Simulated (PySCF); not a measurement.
Isomers of CH7NO2Si2.

All values: CAM-B3LYP/def2-SVPD (PySCF) at GFN2-xTB geometries, gas phase, one conformer each. Core orbitals are frozen in the response; Δα² is half the sum of the squared differences of the principal polarisabilities.

(1) Rank by dipole moment, highest first.
A. `[O:1]=[CH:2][NH:3][SiH2:4][SiH2:5][OH:6]` with O1–C2–N3–Si4 2°, C2–N3–Si4–Si5 -50°, N3–Si4–Si5–O6 69°, Si4–Si5–O6–H -35°
B. `[NH2:1][Si@@H:2]1[O:3][CH2:4][SiH2:5][O:6]1` with H–N1–Si2–O3 -54° and 172°
C. `[O:1]=[CH:2][NH:3][SiH2:4][O:5][SiH3:6]` with O1–C2–N3–Si4 0°, C2–N3–Si4–O5 180°, N3–Si4–O5–Si6 -177°
D. `[NH2:1][C:2](=[O:3])[SiH2:4][O:5][SiH3:6]` with H–N1–C2–O3 180° and 0°, N1–C2–Si4–O5 2°, C2–Si4–O5–Si6 175°
E. `[NH2:1][SiH2:2][C:3](=[O:4])[O:5][SiH3:6]` with H–N1–Si2–C3 -41° and 179°, N1–Si2–C3–O4 82°, Si2–C3–O5–Si6 178°
F. `[NH2:1][Si@H:2]([CH:3]=[O:4])[O:5][SiH3:6]` with H–N1–Si2–C3 -45° and 174°, N1–Si2–C3–O4 60°, N1–Si2–O5–Si6 9°

(2) Rank by HOMO–LUMO gap, lowest first.
A. `[NH2:1][Si@@H:2]1[O:3][CH2:4][SiH2:5][O:6]1` with H–N1–Si2–O3 -54° and 172°
B. `[O:1]=[CH:2][NH:3][SiH2:4][O:5][SiH3:6]` with O1–C2–N3–Si4 0°, C2–N3–Si4–O5 180°, N3–Si4–O5–Si6 -177°
C. `[NH2:1][SiH2:2][C:3](=[O:4])[O:5][SiH3:6]` with H–N1–Si2–C3 -41° and 179°, N1–Si2–C3–O4 82°, Si2–C3–O5–Si6 178°
D. `[NH2:1][C:2](=[O:3])[SiH2:4][O:5][SiH3:6]` with H–N1–C2–O3 180° and 0°, N1–C2–Si4–O5 2°, C2–Si4–O5–Si6 175°
E. `[NH2:1][SiH2:2][O:3][C:4](=[O:5])[SiH3:6]` with H–N1–Si2–O3 -176° and -36°, N1–Si2–O3–C4 -173°, Si2–O3–C4–O5 -1°
F. `[O:1]=[CH:2][NH:3][SiH2:4][SiH2:5][OH:6]` with O1–C2–N3–Si4 2°, C2–N3–Si4–Si5 -50°, N3–Si4–Si5–O6 69°, Si4–Si5–O6–H -35°

(3) Rank by mean static polarisability, highest first.
A. `[NH2:1][C:2](=[O:3])[SiH2:4][O:5][SiH3:6]` with H–N1–C2–O3 180° and 0°, N1–C2–Si4–O5 2°, C2–Si4–O5–Si6 175°
B. `[O:1]=[CH:2][NH:3][SiH2:4][O:5][SiH3:6]` with O1–C2–N3–Si4 0°, C2–N3–Si4–O5 180°, N3–Si4–O5–Si6 -177°
C. `[O:1]=[CH:2][NH:3][SiH2:4][SiH2:5][OH:6]` with O1–C2–N3–Si4 2°, C2–N3–Si4–Si5 -50°, N3–Si4–Si5–O6 69°, Si4–Si5–O6–H -35°
D. `[NH2:1][Si@@H:2]1[O:3][CH2:4][SiH2:5][O:6]1` with H–N1–Si2–O3 -54° and 172°

Results:

(1) A (4.40 D), D (4.08 D), C (3.53 D), F (2.70 D), E (1.61 D), B (0.34 D).

(2) D (8.89 eV), C (9.26 eV), E (9.50 eV), F (9.72 eV), B (9.95 eV), A (10.09 eV).

(3) C (11.85 Å³), A (11.48 Å³), B (11.17 Å³), D (10.43 Å³).

All values together:

```
             SMILES  μ (D)  HOMO (eV)  LUMO (eV)  α (Å³)  Δα (Å³)
  O=CO[SiH2]N[SiH3]   2.64      -9.09       0.60   11.24     4.00
N[Si@H](C=O)O[SiH3]   2.70      -8.30      -0.39   11.15     2.34
N[Si@@H]1OC[SiH2]O1   0.34      -9.21       0.87   10.43     1.76
  O=CN[SiH2][SiH2]O   4.40      -9.21       0.51   11.85     2.72
  O=CN[SiH2]O[SiH3]   3.53      -9.31       0.65   11.17     3.57
N[SiH2]OC(=O)[SiH3]   2.73      -9.13       0.37   11.59     3.33
NC(=O)[SiH2]O[SiH3]   4.08      -8.47       0.42   11.48     3.26
N[SiH2]C(=O)O[SiH3]   1.61      -9.10       0.16   11.47     2.75
```

Conformers: `[O:1]=[CH:2][O:3][SiH2:4][NH:5][SiH3:6]` with O1–C2–O3–Si4 0°, C2–O3–Si4–N5 176°, O3–Si4–N5–Si6 -178°; `[NH2:1][Si@H:2]([CH:3]=[O:4])[O:5][SiH3:6]` with H–N1–Si2–C3 -45° and 174°, N1–Si2–C3–O4 60°, N1–Si2–O5–Si6 9°; `[NH2:1][Si@@H:2]1[O:3][CH2:4][SiH2:5][O:6]1` with H–N1–Si2–O3 -54° and 172°; `[O:1]=[CH:2][NH:3][SiH2:4][SiH2:5][OH:6]` with O1–C2–N3–Si4 2°, C2–N3–Si4–Si5 -50°, N3–Si4–Si5–O6 69°, Si4–Si5–O6–H -35°; `[O:1]=[CH:2][NH:3][SiH2:4][O:5][SiH3:6]` with O1–C2–N3–Si4 0°, C2–N3–Si4–O5 180°, N3–Si4–O5–Si6 -177°; `[NH2:1][SiH2:2][O:3][C:4](=[O:5])[SiH3:6]` with H–N1–Si2–O3 -176° and -36°, N1–Si2–O3–C4 -173°, Si2–O3–C4–O5 -1°; `[NH2:1][C:2](=[O:3])[SiH2:4][O:5][SiH3:6]` with H–N1–C2–O3 180° and 0°, N1–C2–Si4–O5 2°, C2–Si4–O5–Si6 175°; `[NH2:1][SiH2:2][C:3](=[O:4])[O:5][SiH3:6]` with H–N1–Si2–C3 -41° and 179°, N1–Si2–C3–O4 82°, Si2–C3–O5–Si6 178°.

Time and hardware: 8 timed runs behind this (TDDFT CAM-B3LYP/def2-SVPD; inputs of 13 atoms) took 38 to 67 s of wall time each (median 55 s), on one thread of Arm Neoverse N1 or Arm Neoverse V1. The hosts were shared with other jobs.
